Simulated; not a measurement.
## Molecular dynamics of ClH₅OSi₂

Input file:

```yaml
crystal:
  periodic: [false, false, false]
  atoms:
    - { symbol: Si, position_ang: [0.238441, -0.198131, -0.544792] }
    - { symbol: Cl, position_ang: [1.266364, 0.763182, 1.83857] }
    - { symbol: H, position_ang: [1.560111, 0.376253, 0.432738] }
    - { symbol: H, position_ang: [-1.032367, 0.641036, -0.424702] }
    - { symbol: O, position_ang: [-0.269423, -1.747596, -0.179331] }
    - { symbol: Si, position_ang: [-1.658336, -2.504238, 0.453148] }
    - { symbol: H, position_ang: [-1.356925, -2.94276, 1.847377] }
    - { symbol: H, position_ang: [-2.802763, -1.540037, 0.440741] }
    - { symbol: H, position_ang: [-1.956105, -3.683007, -0.41235] }
basis:
  gaussian: { orbitals: cc-pVDZ }
hamiltonian:
  xc: r2scan
md:
  timestep: 0.5
  n_steps: 200
  ensemble: nve
  temperature: 100.0
  initial_velocities: maxwell_boltzmann
  seed: 3253
```

Command:

```bash
$ dft run input.yaml --threads 2 --pin off --max-ram 3072MiB --backend cpu --events-out ev --progress --plain --runs-dir out
```

It starts at the highest image of a converged band, a first-order saddle point between two minima.

Output, in part (one step line in 4, the closing report, with atoms numbered from 0):

```
md step     0: t =     0.00 fs  T =   100.0 K  F+E_penalty+E_count = -30403.26818569 eV  E_kin = 0.090482 eV  conserved = -30403.17770369 eV  (28 SCF iters)
md step     4: t =     2.00 fs  T =    68.2 K  F+E_penalty+E_count = -30403.23914462 eV  E_kin = 0.061700 eV  conserved = -30403.17744484 eV  (31 SCF iters)
md step     8: t =     4.00 fs  T =    37.7 K  F+E_penalty+E_count = -30403.21130833 eV  E_kin = 0.034106 eV  conserved = -30403.17720248 eV  (26 SCF iters)
md step    12: t =     6.00 fs  T =    59.3 K  F+E_penalty+E_count = -30403.23122359 eV  E_kin = 0.053669 eV  conserved = -30403.17755423 eV  (31 SCF iters)
md step    16: t =     8.00 fs  T =    61.0 K  F+E_penalty+E_count = -30403.23276898 eV  E_kin = 0.055220 eV  conserved = -30403.17754857 eV  (31 SCF iters)
md step    20: t =    10.00 fs  T =    34.9 K  F+E_penalty+E_count = -30403.20887995 eV  E_kin = 0.031562 eV  conserved = -30403.17731809 eV  (30 SCF iters)
md step    24: t =    12.00 fs  T =    33.4 K  F+E_penalty+E_count = -30403.20751401 eV  E_kin = 0.030203 eV  conserved = -30403.17731062 eV  (26 SCF iters)
md step    28: t =    14.00 fs  T =    59.5 K  F+E_penalty+E_count = -30403.23138709 eV  E_kin = 0.053863 eV  conserved = -30403.17752422 eV  (30 SCF iters)
md step    32: t =    16.00 fs  T =    63.8 K  F+E_penalty+E_count = -30403.23535360 eV  E_kin = 0.057769 eV  conserved = -30403.17758415 eV  (30 SCF iters)
md step    36: t =    18.00 fs  T =    41.4 K  F+E_penalty+E_count = -30403.21469057 eV  E_kin = 0.037434 eV  conserved = -30403.17725648 eV  (25 SCF iters)
md step    40: t =    20.00 fs  T =    60.6 K  F+E_penalty+E_count = -30403.23224719 eV  E_kin = 0.054846 eV  conserved = -30403.17740128 eV  (29 SCF iters)
md step    44: t =    22.00 fs  T =    90.3 K  F+E_penalty+E_count = -30403.25933758 eV  E_kin = 0.081662 eV  conserved = -30403.17767537 eV  (31 SCF iters)
md step    48: t =    24.00 fs  T =    66.3 K  F+E_penalty+E_count = -30403.23742912 eV  E_kin = 0.059984 eV  conserved = -30403.17744539 eV  (31 SCF iters)
md step    52: t =    26.00 fs  T =    34.6 K  F+E_penalty+E_count = -30403.20854647 eV  E_kin = 0.031309 eV  conserved = -30403.17723729 eV  (25 SCF iters)
md step    56: t =    28.00 fs  T =    45.7 K  F+E_penalty+E_count = -30403.21871816 eV  E_kin = 0.041359 eV  conserved = -30403.17735914 eV  (24 SCF iters)
md step    60: t =    30.00 fs  T =    69.8 K  F+E_penalty+E_count = -30403.24078659 eV  E_kin = 0.063160 eV  conserved = -30403.17762659 eV  (32 SCF iters)
md step    64: t =    32.00 fs  T =    49.6 K  F+E_penalty+E_count = -30403.22233139 eV  E_kin = 0.044863 eV  conserved = -30403.17746871 eV  (33 SCF iters)
md step    68: t =    34.00 fs  T =    26.4 K  F+E_penalty+E_count = -30403.20108484 eV  E_kin = 0.023893 eV  conserved = -30403.17719149 eV  (25 SCF iters)
md step    72: t =    36.00 fs  T =    56.0 K  F+E_penalty+E_count = -30403.22822066 eV  E_kin = 0.050683 eV  conserved = -30403.17753810 eV  (33 SCF iters)
md step    76: t =    38.00 fs  T =    67.6 K  F+E_penalty+E_count = -30403.23877869 eV  E_kin = 0.061189 eV  conserved = -30403.17758995 eV  (31 SCF iters)
md step    80: t =    40.00 fs  T =    41.2 K  F+E_penalty+E_count = -30403.21459782 eV  E_kin = 0.037271 eV  conserved = -30403.17732654 eV  (26 SCF iters)
md step    84: t =    42.00 fs  T =    35.4 K  F+E_penalty+E_count = -30403.20929086 eV  E_kin = 0.032020 eV  conserved = -30403.17727042 eV  (26 SCF iters)
md step    88: t =    44.00 fs  T =    64.2 K  F+E_penalty+E_count = -30403.23560294 eV  E_kin = 0.058105 eV  conserved = -30403.17749819 eV  (31 SCF iters)
md step    92: t =    46.00 fs  T =    73.8 K  F+E_penalty+E_count = -30403.24436024 eV  E_kin = 0.066733 eV  conserved = -30403.17762685 eV  (31 SCF iters)
md step    96: t =    48.00 fs  T =    42.7 K  F+E_penalty+E_count = -30403.21595270 eV  E_kin = 0.038667 eV  conserved = -30403.17728546 eV  (25 SCF iters)
md step   100: t =    50.00 fs  T =    45.1 K  F+E_penalty+E_count = -30403.21813514 eV  E_kin = 0.040815 eV  conserved = -30403.17732017 eV  (26 SCF iters)
md step   104: t =    52.00 fs  T =    73.8 K  F+E_penalty+E_count = -30403.24437878 eV  E_kin = 0.066735 eV  conserved = -30403.17764330 eV  (30 SCF iters)
md step   108: t =    54.00 fs  T =    57.3 K  F+E_penalty+E_count = -30403.22936218 eV  E_kin = 0.051890 eV  conserved = -30403.17747257 eV  (25 SCF iters)
md step   112: t =    56.00 fs  T =    27.2 K  F+E_penalty+E_count = -30403.20189551 eV  E_kin = 0.024639 eV  conserved = -30403.17725611 eV  (25 SCF iters)
md step   116: t =    58.00 fs  T =    35.3 K  F+E_penalty+E_count = -30403.20929739 eV  E_kin = 0.031957 eV  conserved = -30403.17734017 eV  (25 SCF iters)
md step   120: t =    60.00 fs  T =    61.2 K  F+E_penalty+E_count = -30403.23297541 eV  E_kin = 0.055383 eV  conserved = -30403.17759200 eV  (30 SCF iters)
md step   124: t =    62.00 fs  T =    49.5 K  F+E_penalty+E_count = -30403.22233130 eV  E_kin = 0.044834 eV  conserved = -30403.17749770 eV  (31 SCF iters)
md step   128: t =    64.00 fs  T =    28.9 K  F+E_penalty+E_count = -30403.20336068 eV  E_kin = 0.026170 eV  conserved = -30403.17719108 eV  (24 SCF iters)
md step   132: t =    66.00 fs  T =    61.0 K  F+E_penalty+E_count = -30403.23273300 eV  E_kin = 0.055227 eV  conserved = -30403.17750629 eV  (26 SCF iters)
md step   136: t =    68.00 fs  T =    81.4 K  F+E_penalty+E_count = -30403.25127845 eV  E_kin = 0.073650 eV  conserved = -30403.17762848 eV  (31 SCF iters)
md step   140: t =    70.00 fs  T =    55.7 K  F+E_penalty+E_count = -30403.22774330 eV  E_kin = 0.050381 eV  conserved = -30403.17736227 eV  (25 SCF iters)
md step   144: t =    72.00 fs  T =    41.7 K  F+E_penalty+E_count = -30403.21500778 eV  E_kin = 0.037737 eV  conserved = -30403.17727073 eV  (25 SCF iters)
md step   148: t =    74.00 fs  T =    62.2 K  F+E_penalty+E_count = -30403.23379144 eV  E_kin = 0.056311 eV  conserved = -30403.17748035 eV  (26 SCF iters)
md step   152: t =    76.00 fs  T =    67.4 K  F+E_penalty+E_count = -30403.23863934 eV  E_kin = 0.061002 eV  conserved = -30403.17763766 eV  (32 SCF iters)
md step   156: t =    78.00 fs  T =    29.2 K  F+E_penalty+E_count = -30403.20376271 eV  E_kin = 0.026456 eV  conserved = -30403.17730711 eV  (26 SCF iters)
md step   160: t =    80.00 fs  T =    22.2 K  F+E_penalty+E_count = -30403.19737396 eV  E_kin = 0.020120 eV  conserved = -30403.17725402 eV  (25 SCF iters)
md step   164: t =    82.00 fs  T =    57.0 K  F+E_penalty+E_count = -30403.22917392 eV  E_kin = 0.051556 eV  conserved = -30403.17761840 eV  (31 SCF iters)
md step   168: t =    84.00 fs  T =    54.7 K  F+E_penalty+E_count = -30403.22695823 eV  E_kin = 0.049459 eV  conserved = -30403.17749879 eV  (30 SCF iters)
md step   172: t =    86.00 fs  T =    33.5 K  F+E_penalty+E_count = -30403.20761937 eV  E_kin = 0.030355 eV  conserved = -30403.17726462 eV  (25 SCF iters)
md step   176: t =    88.00 fs  T =    48.3 K  F+E_penalty+E_count = -30403.22107424 eV  E_kin = 0.043745 eV  conserved = -30403.17732964 eV  (25 SCF iters)
md step   180: t =    90.00 fs  T =    82.9 K  F+E_penalty+E_count = -30403.25263525 eV  E_kin = 0.075034 eV  conserved = -30403.17760110 eV  (30 SCF iters)
md step   184: t =    92.00 fs  T =    75.6 K  F+E_penalty+E_count = -30403.24596838 eV  E_kin = 0.068404 eV  conserved = -30403.17756467 eV  (30 SCF iters)
md step   188: t =    94.00 fs  T =    42.2 K  F+E_penalty+E_count = -30403.21536243 eV  E_kin = 0.038148 eV  conserved = -30403.17721395 eV  (25 SCF iters)
md step   192: t =    96.00 fs  T =    55.1 K  F+E_penalty+E_count = -30403.22733993 eV  E_kin = 0.049887 eV  conserved = -30403.17745294 eV  (29 SCF iters)
md step   196: t =    98.00 fs  T =    67.1 K  F+E_penalty+E_count = -30403.23834992 eV  E_kin = 0.060727 eV  conserved = -30403.17762297 eV  (30 SCF iters)
md step   200: t =   100.00 fs  T =    35.5 K  F+E_penalty+E_count = -30403.20946202 eV  E_kin = 0.032096 eV  conserved = -30403.17736632 eV  (29 SCF iters)
Total energy: -30403.20947262 eV, -1117.2973400834 hartree
Atom 0 at     0.253924    -0.204039    -0.631166 Å, force    -0.355295    -0.152296    -0.033465 eV/Å
Atom 1 at     1.212344     0.729904     1.864480 Å, force     0.112404    -0.033187     0.077856 eV/Å
Atom 2 at     1.635728     0.291928     0.609276 Å, force    -0.120172     0.150152     0.025313 eV/Å
Atom 3 at    -1.102503     0.520698    -0.453657 Å, force     0.245369     0.171865    -0.050148 eV/Å
Atom 4 at    -0.250792    -1.750790    -0.209817 Å, force     0.127590    -0.149062    -0.030286 eV/Å
Atom 5 at    -1.620339    -2.456591     0.508395 Å, force    -0.401517     0.815501     0.306765 eV/Å
Atom 6 at    -1.168896    -3.196637     1.717430 Å, force     0.018047    -0.099474     0.045719 eV/Å
Atom 7 at    -2.598220    -1.333136     0.934465 Å, force     0.449240    -0.623966    -0.280787 eV/Å
Atom 8 at    -2.240131    -3.373299    -0.483797 Å, force    -0.075667    -0.079533    -0.060967 eV/Å
Dipole moment:    -0.188806    -0.140916    -0.183783 e Å
```

All steps were run. The conserved energy stayed within 0.059 meV per atom of its start (net change 0.038 meV per atom), so the integration is sound. A run of 0.1 ps of so small a system gives no equilibrium averages. The orbitals stay closed-shell, which can raise the energy where a bond breaks towards radicals; this wasn't checked here.

Between its relaxed ends the band would form Cl2–H3 and break Si1–Cl2, Si1–H3. These pairs go: Cl2–H3 1.49 → 1.40 Å, Si1–Cl2 2.77 → 2.83 Å, Si1–H3 1.74 → 1.92 Å. In the last frame they stand as after the step (other bonds may differ from the relaxed reactants and products). These pairs come and go: their bonding changes 5 times, last at 76 of 100 fs, so the outcome isn't settled. It ends as ClH + H4OSi2. Pairs count as bonded within 1.25 times the sum of covalent radii (0.12 Å more for H–H).

Last frame:

```xyz
9
Properties=species:S:1:pos:R:3
Si 0.254 -0.204 -0.631
Cl 1.212 0.730 1.865
H 1.636 0.292 0.609
H -1.103 0.521 -0.454
O -0.251 -1.751 -0.210
Si -1.620 -2.457 0.508
H -1.169 -3.197 1.717
H -2.598 -1.333 0.934
H -2.240 -3.373 -0.484
```

Run time: 12 min on 2 threads of Arm Neoverse V1, on a shared host, peak memory 0.18 GiB.
